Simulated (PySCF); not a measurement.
# TDDFT excited states: C3H2F3NO

Compound: C3H2F3NO.
InChI=1S/C3H2F3NO/c4-3(5,6)8-2-1-7/h2H2

Level of theory: TDDFT CAM-B3LYP/def2-SVPD, vertical, gas phase, core orbitals frozen in the response in PySCF. The structure is a single GFN2-xTB conformer in the gas phase; no vibrational or solvent corrections. Torsions of this conformer, `[N:1]#[C:2][CH2:3][O:4][C:5]([F:6])([F:7])[F:8]`: C2–C3–O4–C5 -71°, C3–O4–C5–F6 -54°.

| state | E (eV) | λ (nm) | ν̃ (cm⁻¹) | f | \|μ\| (D) | main configurations (H = HOMO, L = LUMO) |
| --- | --- | --- | --- | --- | --- | --- |
| S1 | 7.35 | 168.8 | 59250 | 0.0006 | 0.15 | H→L (77%), H→L+1 (9%) |
| S2 | 8.02 | 154.6 | 64690 | 0.0075 | 0.50 | H-1→L (46%), H→L+2 (35%) |
| S3 | 8.36 | 148.4 | 67390 | 0.0008 | 0.16 | H-1→L+2 (79%) |
| S4 | 8.64 | 143.6 | 69650 | 0.0078 | 0.49 | H-2→L (78%) |
| S5 | 9.26 | 133.9 | 74690 | 0.0058 | 0.41 | H-3→L (74%) |
| S6 | 9.35 | 132.7 | 75390 | 0.0044 | 0.35 | H→L+1 (78%) |
| S7 | 9.51 | 130.4 | 76660 | 0.013 | 0.61 | H-2→L+2 (63%), H-3→L+2 (22%) |
| S8 | 9.72 | 127.5 | 78420 | 0.036 | 0.99 | H-1→L+1 (80%), H-1→L (8%) |

Triplets (Tamm–Dancoff): T1 6.29 eV, H-1→L (54%), H→L+2 (16%); T2 6.72 eV, H→L (65%), H-1→L+2 (10%), H→L+1 (8%); T3 6.98 eV, H→L+2 (61%), H-1→L (16%).

The lowest singlet comes at 169 nm (709 kJ/mol) in the vacuum ultraviolet; it is very weak; its leading configuration is HOMO→LUMO (77%). The strongest level in the table is S8 at 9.72 eV (128 nm, f = 0.036). It is the last of those listed, so stronger ones may follow. Löwdin shares by element: HOMO nitrogen 44%, carbon 42% or more, oxygen 4%; LUMO carbon 40% or more, nitrogen 24%, oxygen 14% (atoms not listed hold the other 22%). Weighted by f, the mean energy of these states is 9.32 eV. Of the 8 states listed, 2 reach f = 0.01 and none stays under 0.0005. The listed states span 2.38 eV, and the widest gap between neighbours is 0.67 eV (S1 to S2). Singlets were solved by full linear response, triplets in the Tamm–Dancoff approximation.

Cost: the TDDFT CAM-B3LYP/def2-SVPD run behind this (10 atoms in its input) took 36 s of wall time on one thread (processor not recorded).
